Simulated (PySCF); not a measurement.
**Simulated absorption spectrum**

Species: C4H5Cl2FSi.
Geometry (GFN2-xTB, Å), atoms numbered from 1 in this order:
```xyz
13
C4H5Cl2FSi angstrom
C      2.830    0.452    0.628
C      1.498   -0.062    0.435
C      0.380   -0.487    0.272
Si    -1.319   -1.122    0.015
C     -2.238    0.369   -0.848
F     -3.534    0.071   -1.119
Cl    -2.239    1.810    0.198
Cl    -1.462    0.787   -2.395
H      3.179    0.925   -0.289
H      3.509   -0.359    0.892
H      2.828    1.191    1.428
H     -2.050   -1.355    1.258
H     -1.387   -2.222   -0.943
```

Method: TDDFT B3LYP/def2-SVPD, vertical, gas phase, core orbitals frozen in the response (PySCF 2.14.0, density-fitted response routines).

Computed states:

| state | E (eV) | f |
| --- | --- | --- |
| S1 | 5.72 | 0.0006 |
| S2 | 5.93 | 0.021 |
| S3 | 6.14 | 0.0024 |
| S4 | 6.35 | 0.019 |
| S5 | 6.51 | 0.0001 |
| S6 | 6.60 | 0.0049 |
| S7 | 6.64 | 0.018 |
| S8 | 6.95 | 0.0007 |

Broadening: Gaussians 0.4 eV wide at half height, area fixed by f = 4.319×10⁻⁹ ∫ε dν̃. The width is an assumption, not a result. The curve ends short of the highest state used, and states not computed would add to its high-energy end.

Question: What does the envelope look like, and where are its maxima?

Answer: 
| E (eV) | ε (L mol⁻¹ cm⁻¹) |
| --- | --- |
| 5.12 | 0 |
| 5.16 | 0 |
| 5.19 | 0 |
| 5.23 | 1 |
| 5.26 | 2 |
| 5.30 | 3 |
| 5.33 | 6 |
| 5.37 | 11 |
| 5.40 | 17 |
| 5.44 | 32 |
| 5.47 | 49 |
| 5.51 | 83 |
| 5.54 | 122 |
| 5.58 | 194 |
| 5.61 | 268 |
| 5.65 | 395 |
| 5.69 | 556 |
| 5.72 | 696 |
| 5.76 | 900 |
| 5.79 | 1058 |
| 5.83 | 1256 |
| 5.86 | 1384 |
| 5.90 | 1514 |
| 5.93 | 1574 |
| 5.97 | 1604 |
| 6.00 | 1595 |
| 6.04 | 1555 |
| 6.07 | 1517 |
| 6.11 | 1477 |
| 6.14 | 1464 |
| 6.18 | 1478 |
| 6.21 | 1512 |
| 6.25 | 1585 |
| 6.28 | 1653 |
| 6.32 | 1748 |
| 6.35 | 1817 |

Maxima: 208 nm (5.97 eV), ε about 1600, made up of S2 (86%) (ε in L mol⁻¹ cm⁻¹; maxima over ε = 5, shares over 10%). At its high-energy end, 6.35 eV, the curve is still rising (ε about 1800, from S4 and S7).

Question: On this curve, what absorbance would a 10⁻⁵ mol/L sample give at 222 nm over a 1 cm path?

Answer: 222 nm is 5.585 eV, where ε is about 200 L mol⁻¹ cm⁻¹, so A = ε c l ≈ 0.002 (Beer–Lambert, with the gas-phase spectrum and the assumed width).

Question: What would ε be at 5.97 eV, the highest of these maxima, with half the width (0.2 eV)?

Answer: About 2630 L mol⁻¹ cm⁻¹ against 1600, a factor of about 1.6; a lone state at its own centre would give exactly 2.

Question: Coming from long wavelengths, where does ε first pass 100 L mol⁻¹ cm⁻¹?

Answer: At about 224 nm (5.52 eV), 0.20 eV below S1.

On Arm Neoverse N1, one thread, shared host, this took 82 s and 0.83 GiB of memory at its peak.

One conformer stands for the species.
